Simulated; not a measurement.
Species: Ts XII. Configuration: [Rn] 5f14 6d(3/2: 4, 5/2: 2) (not the ground configuration).

Method: Dirac Kohn-Sham, relativistic LDA (MacDonald-Vosko exchange, VWN5 correlation), spin-unpolarised, spherical densities, finite nucleus; Fermi nuclear charge, rms radius 6.13 fm (estimated from 0.836 A^(1/3) + 0.57 fm); computed with a radial shooting solver on a logarithmic mesh with Libxc functionals.

Energy parts (eV):
| part | energy |
|---|---|
| total | -1449957.69 |
| kinetic | 2172051.54 |
| electron-nucleus | -4097289.02 |
| Hartree | 490332.73 |
| exchange-correlation | -15052.94 |

Orbitals (lengths in bohr, moments of r in powers of bohr; <r^-3> diverges for s and p1/2):
| orbital | occ. | eigenvalue (eV) | <r^-3> | <r^2> |
|---|---|---|---|---|
| 1s1/2 | 2 | -214294.5 | - | 0.0001214 |
| 2s1/2 | 2 | -44678.14 | - | 0.001706 |
| 2p1/2 | 2 | -43734.86 | - | 0.001069 |
| 2p3/2 | 4 | -30012.12 | 86860 | 0.002213 |
| 3s1/2 | 2 | -12239.53 | - | 0.01140 |
| 3p1/2 | 2 | -11743.72 | - | 0.009827 |
| 3p3/2 | 4 | -8392.189 | 24160 | 0.01579 |
| 3d3/2 | 4 | -7585.687 | 4407 | 0.01147 |
| 3d5/2 | 6 | -7043.199 | 2817 | 0.01295 |
| 4s1/2 | 2 | -3700.802 | - | 0.05117 |
| 4p1/2 | 2 | -3448.340 | - | 0.04913 |
| 4p3/2 | 4 | -2477.402 | 7237 | 0.07277 |
| 4d3/2 | 4 | -2079.018 | 1304 | 0.06835 |
| 4d5/2 | 6 | -1929.306 | 800.4 | 0.07488 |
| 4f5/2 | 6 | -1405.287 | 221.7 | 0.06297 |
| 4f7/2 | 8 | -1360.360 | 198.8 | 0.06579 |
| 5s1/2 | 2 | -1129.462 | - | 0.1941 |
| 5p1/2 | 2 | -1012.242 | - | 0.1988 |
| 5p3/2 | 4 | -722.9861 | 2153 | 0.2893 |
| 5d3/2 | 4 | -550.7070 | 356.7 | 0.3184 |
| 5d5/2 | 6 | -510.7927 | 214.3 | 0.3483 |
| 6s1/2 | 2 | -359.6232 | - | 0.7464 |
| 6p1/2 | 2 | -313.5280 | - | 0.8195 |
| 5f5/2 | 6 | -303.0718 | 47.22 | 0.4355 |
| 5f7/2 | 8 | -293.7824 | 41.74 | 0.4549 |
| 6p3/2 | 4 | -242.0872 | 521.8 | 1.205 |
| 6d3/2 | 4 | -182.7386 | 73.23 | 1.558 |
| 6d5/2 | 2 | -174.5933 | 44.01 | 1.693 |

The highest occupied level is 6d5/2 at -174.59 eV. The density falls to 0.001 e/bohr^3 at r = 2.52 bohr.

Timing: the calculation behind this took 0.27 s of wall time on one thread (processor not recorded).
